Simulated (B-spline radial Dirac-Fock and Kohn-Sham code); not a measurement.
## Atomic protactinium: differential elastic cross section for electrons at 63.1 keV

Calculated with a radial B-spline solver, using relativistic (Dirac) partial waves in the static field of the Dirac-Fock atom with Furness-McCarthy exchange, without polarisation or absorption potentials.

| θ (°) | dσ/dΩ (Å²/sr) | Sherman function |
| --- | --- | --- |
| 5 | 1.42 | 0.000 |
| 10 | 0.163 | 0.000 |
| 15 | 0.0450 | -0.001 |
| 20 | 0.0173 | 0.001 |
| 25 | 0.00796 | 0.008 |
| 30 | 0.00423 | 0.022 |
| 35 | 0.00249 | 0.041 |
| 40 | 0.00159 | 0.060 |
| 45 | 0.00108 | 0.074 |
| 50 | 0.000775 | 0.078 |
| 55 | 0.000582 | 0.070 |
| 60 | 0.000455 | 0.047 |
| 65 | 0.000367 | 0.010 |
| 70 | 0.000305 | -0.038 |
| 75 | 0.000259 | -0.095 |
| 80 | 0.000225 | -0.156 |
| 85 | 0.000198 | -0.218 |
| 90 | 0.000178 | -0.278 |
| 95 | 0.000161 | -0.333 |
| 100 | 0.000148 | -0.380 |
| 105 | 0.000138 | -0.418 |
| 110 | 0.000129 | -0.446 |
| 115 | 0.000122 | -0.463 |
| 120 | 0.000117 | -0.469 |
| 125 | 0.000112 | -0.464 |
| 130 | 0.000108 | -0.450 |
| 135 | 0.000105 | -0.427 |
| 140 | 0.000103 | -0.397 |
| 145 | 0.000101 | -0.360 |
| 150 | 9.96e-05 | -0.317 |
| 155 | 9.84e-05 | -0.271 |
| 160 | 9.75e-05 | -0.220 |
| 165 | 9.68e-05 | -0.167 |
| 170 | 9.63e-05 | -0.113 |
| 175 | 9.60e-05 | -0.057 |

The total elastic cross section is 0.419 Å², the first transport cross section 0.00371 Å² and the second, weighted with (3/2) sin²θ, 0.00751 Å². The mean deflection is ⟨1 − cos θ⟩ = 0.00885, and 0.18 % of the collisions scatter beyond 90°.
